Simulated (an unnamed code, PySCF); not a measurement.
Stretching the Ga1–H2 bond in FGaH2 (SMILES [F][GaH2]) (multiplicity 1 held, fragments rigid). Energies count from the point at 1.556 Å.
Geometry at that point (charge 0, multiplicity 1):
```xyz
4

Ga    -0.15315    -0.29827     0.09911
H      0.62377    -1.05783     1.21321
H     -1.47627    -0.60251    -0.66152
F      0.62223     1.21187    -0.40268
```

R- and RO- levels are restricted; in cc, def2 and unpolarised 6-31G sets they are followed outwards from rest. Unrestricted levels (U-) break spin symmetry where that is lower. Active spaces are followed from a long bond inwards. Curves can end on different states.

Correlated levels freeze the cores. Filled d and f shells under p-block atoms count as core. Rows in 3-21G carry no dispersion term and start afresh at each structure; the Pople sets are all-electron and without relativity.

Run with the unnamed code (Gaussian orbitals); PySCF for 3-21G rows. Each number belongs to the level named beside it.

```tsv
level	energy at R = 4.980 Å (kJ/mol)
R-HF/3-21G	704.8
R-HF/cc-pVTZ	666.7
R-PBE/cc-pVTZ	442.0
U-B3LYP/cc-pVTZ	340.6
R-wB97X-V/cc-pVTZ	619.3
R-CCSD/cc-pVTZ	378.7
U-CCSD/cc-pVTZ	345.7
SC-NEVPT2 on CASSCF(2,2)/cc-pVTZ	(withheld)
FIC-NEVPT4(SD) on CASSCF(2,2)/cc-pVTZ	345.1
```

R-CCSD ends too high at this distance: that is a failure of coupled cluster on a closed-shell reference as the bond breaks, not the bond's true energy.

Problem. Fill in the missing entries.

Solution. 
- SC-NEVPT2 on CASSCF(2,2)/cc-pVTZ, energy at R = 4.980 Å (kJ/mol): 331.4

Doubts at one or more of the structures used: a restricted determinant that unrestricted orbitals would lower (R-HF/3-21G, R-HF/cc-pVTZ, R-PBE/cc-pVTZ, R-wB97X-V/cc-pVTZ, R-CCSD/cc-pVTZ); a spin-contaminated determinant (U-B3LYP/cc-pVTZ, U-CCSD/cc-pVTZ); other coupled-cluster roots lie near (R-CCSD/cc-pVTZ); T1 above 0.05 (R-CCSD/cc-pVTZ).

The unnamed code is an electronic-structure program.
